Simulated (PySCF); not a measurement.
Work out the structure from these simulated measurements.

Formula: C6H6O2.

- 1H NMR: chemical shifts (computed TMS as zero) by class: 7.28 (1 H), 6.74 (1 H), 6.23 (2 H), 4.16 (2 H) ppm [GIAO PBE0/pcSseg-2]
- Dipole: 2.25 D [PBE0/pcSseg-2]
- 13C NMR: chemical shifts (computed TMS as zero) by class: 170.3 (2 C), 139.7 (1 C), 111.9 (2 C), 108.7 (1 C) ppm [GIAO PBE0/pcSseg-2]
- Rotational structure: rotational constants A, B, C: 3.808, 1.852, 1.246 GHz [PBE0-D3(BJ)/def2-TZVP]
- NMR, other nuclei: isotropic shieldings of nuclei other than C and H, by class: 207 (2 O) ppm [GIAO PBE0/pcSseg-2]

Gas-phase values; electronic properties from PySCF, density fitting. Levels stand in brackets. One conformer (not necessarily the lowest) at the PBE0-D3(BJ)/def2-TZVP geometry, without solvent, vibrations or thermal averaging. Each NMR value is the plain mean over a class of atoms that symmetry, rotation or inversion makes alike.

**Question.** What is the compound? Reason from the data.

**Answer.** Numbering: `[OH:1][c:2]1[cH:3][cH:4][cH:5][c:6]([OH:7])[cH:8]1`. Its formula, C6H6O2, gives 4 degrees of unsaturation: 1 ring and 3 π bonds in the structure found (Kekulé form). 6 carbons fall into 4 classes; from least to most shielded: aromatic carbon bearing oxygen [C2/C6] (170.3 ppm, 2 C), aromatic CH carbon [C4] (139.7 ppm), aromatic CH carbon [C3/C5] (111.9 ppm, 2 C), aromatic CH carbon [C8] (108.7 ppm). Hydrogen classes from least to most shielded: 1 H on an aromatic CH carbon, C4 (7.28 ppm), 1 H on an aromatic CH carbon, C8 (6.74 ppm), 2 H on 2 aromatic CH carbons, C3/C5 (6.23 ppm), 2 H on 2 phenol-type oxygens, O1/O7 (4.16 ppm). The other shieldings belong to: 207 ppm, phenol-type oxygen [O1/O7]. The optimised geometry has point group C2v and is an asymmetric top. Structure: `Oc1cccc(O)c1` (resorcinol). Computed isomers that give other values at the same levels: `CC(=O)c1ccoc1` (rotational constant A: 4.971 GHz; this holds for the one conformer computed); `CC(=O)c1ccco1` (rotational constant A: 4.911 GHz; this holds for the one conformer computed); `Oc1ccccc1O` (13C chemical shifts (computed TMS as zero) by class: 153.9 (2 C), 129.2 (2 C), 122.1 (2 C) ppm). The assignments are read from this structure; whether some other isomer fits the data as well wasn't checked.

Shape of the structure used: `[OH:1][c:2]1[cH:3][cH:4][cH:5][c:6]([OH:7])[cH:8]1`: H–O1–C2–C3 0°, H–O7–C6–C5 0°.

Wall-clock times with 14 atoms in the input: PBE0/pcSseg-2 NMR shielding (2 runs), 57 to 69 s each; PBE0-D3(BJ)/def2-TZVP geometry optimisation (3 runs), 3.7 to 5.7 min each. They ran on one thread of various Arm Neoverse and Intel Xeon processors. This isn't a like-for-like benchmark. The hosts were shared, so the times are rough.
